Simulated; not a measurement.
Ti(1,3-C5H3Me2)Cl3 (C₇H₉Cl₃Ti). The state is a triplet with charge 0. Geometry r2SCAN-D4/def2-SVP, that of the neutral singlet.

```xyz
20

Ti   -0.631   -0.321   -1.302
C    -0.916   -1.931    1.627
C    -0.094   -0.911    0.910
C    -0.326    0.494    0.881
C     0.650    1.116    0.053
C     0.738    2.570   -0.275
C     1.508    0.080   -0.424
C     1.055   -1.156    0.100
H    -0.841   -2.913    1.138
H    -0.571   -2.040    2.670
H    -1.976   -1.639    1.655
H    -1.158    1.004    1.367
H     1.337    3.100    0.486
H     1.214    2.726   -1.254
H    -0.260    3.034   -0.298
H     2.330    0.217   -1.126
H     1.466   -2.139   -0.128
Cl   -0.980   -2.445   -1.865
Cl    0.130    0.639   -3.158
Cl   -2.676    0.517   -1.057
```

At PBE0-D4/def2-TZVP a singlet of charge 0 lies 2.70 eV below the triplet at the same geometry.

(1) Estimate the α-spin orbital energies around the gap (eV) with PBE-D4/def2-TZVP, r2SCAN-D4/def2-TZVP, PBE0-D4/def2-TZVP.

Results:

(1) 
```
orbital  PBE-D4/def2-TZVP  r2SCAN-D4/def2-TZVP  PBE0-D4/def2-TZVP
 HOMO−5             -7.73                -8.02              -9.03
 HOMO−4             -7.57                -7.88              -8.88
 HOMO−3             -6.92                -7.21              -8.14
 HOMO−2             -6.80                -7.12              -8.00
 HOMO−1             -6.52                -6.79              -7.69
   HOMO             -3.16                -3.53              -4.97
   LUMO             -2.88                -2.79              -1.84
 LUMO+1             -2.79                -2.70              -1.59
 LUMO+2             -1.60                -1.55              -0.63
 LUMO+3             -1.50                -1.35              -0.39
 LUMO+4             -0.71                -0.67               0.04
 LUMO+5             -0.55                -0.41               0.47
 β HOMO             -6.39                -6.65              -7.52
 β LUMO             -6.27                -6.26              -5.79
```

Wall-clock times with 20 atoms in the input: PBE-D4/def2-TZVP single point, 21 s; r2SCAN-D4/def2-TZVP single point, 47 s; PBE0-D4/def2-TZVP single point, 2.4 min. They ran on 6 threads of Intel Xeon 6975P-C. Launch command: `dft run in.yaml --threads 6 --pin off --events-out ev --progress --plain --max-ram 7833MiB`. Each time covers all that its run computed. The hosts were shared, so the times are rough. The program was a development build.
